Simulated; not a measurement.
Rn XVIII, configuration [Xe] 4f14 5d1.

Calculated with a radial shooting solver on a logarithmic mesh with Libxc functionals: scalar-relativistic Kohn-Sham, PBE, spin-polarised, spherical densities, finite nucleus; open shells are filled with parallel spins first (spin-orbit coupling, left out, can overturn this in heavy ions); Fermi nuclear charge, rms radius 5.6915 fm.

Energy parts (eV):
total: -638135.50
kinetic: 731597.79
electron-nucleus: -1576083.35
Hartree: 217399.45
exchange-correlation: -11049.40

Orbitals (lengths in bohr, moments of r in powers of bohr):
orbital  occ.  eigenvalue (eV)       <r^4>      <r>   <1/r>
1s up       1        -98913.33   2.785e-07  0.01504   109.2
1s down     1        -98913.33   2.785e-07  0.01504   109.2
2s up       1        -18308.86  0.00003934  0.06325   25.70
2s down     1        -18308.65  0.00003934  0.06325   25.70
2p up       3        -15587.05  0.00003373  0.05799   22.18
2p down     3        -15586.87  0.00003373  0.05799   22.18
3s up       1        -4756.393    0.001397   0.1631   9.520
3s down     1        -4756.305    0.001397   0.1631   9.520
3p up       3        -3986.159    0.001595   0.1659   8.511
3p down     3        -3986.061    0.001595   0.1659   8.511
3d up       5        -3247.434    0.001224   0.1505   7.955
3d down     5        -3247.273    0.001224   0.1505   7.955
4s up       1        -1397.295     0.02922   0.3559   4.134
4s down     1        -1397.095     0.02922   0.3559   4.134
4p up       3        -1144.207     0.03938   0.3803   3.693
4p down     3        -1144.015     0.03935   0.3803   3.693
4d up       5        -865.9131     0.05040   0.3962   3.337
4d down     5        -865.6807     0.05032   0.3961   3.338
4f up       7        -562.4892     0.06376   0.4000   2.988
4f down     7        -562.2120     0.06346   0.3997   2.989
5s up       1        -528.6100      0.4975   0.7350   1.885
5s down     1        -527.2856      0.4958   0.7342   1.888
5p up       3        -447.5239      0.7294   0.8068   1.679
5p down     3        -445.9990      0.7283   0.8062   1.681
5d up       1        -352.7930       1.187   0.9047   1.463
5d down     0        -351.1781       1.189   0.9048   1.463
6s up       0        -275.2094       4.963    1.320   1.036
6s down     0        -274.1652       4.970    1.321   1.035
5f up       0        -256.0481       2.390    1.065   1.211
5f down     0        -254.5384       2.406    1.066   1.208
6p up       0        -242.3749       7.068    1.441  0.9421
6p down     0        -241.3828       7.075    1.441  0.9419
6d up       0        -201.9304       11.30    1.612  0.8410
6d down     0        -200.9243       11.34    1.612  0.8415

The highest occupied level is 5d up at -352.79 eV. For comparison, the ionisation energy in NIST's Atomic Spectra Database is 367 eV (theoretical). In exact Kohn-Sham theory the highest level is minus the ionisation energy, but local and semilocal functionals leave it too shallow, through self-interaction and a potential that decays too fast; potentials with the right tail come closer. The electron density at the nucleus is 4.094e+06 e/bohr^3 (large components only). Spin moment in Bohr magnetons: 1. The spin density at the nucleus is -18.28 e/bohr^3 (1s -0.31, 2s -3.05, 3s 0.08, 4s 2.83, 5s -17.82).

Cost: the run behind this took 0.37 s (wall time) on one thread (processor not recorded).
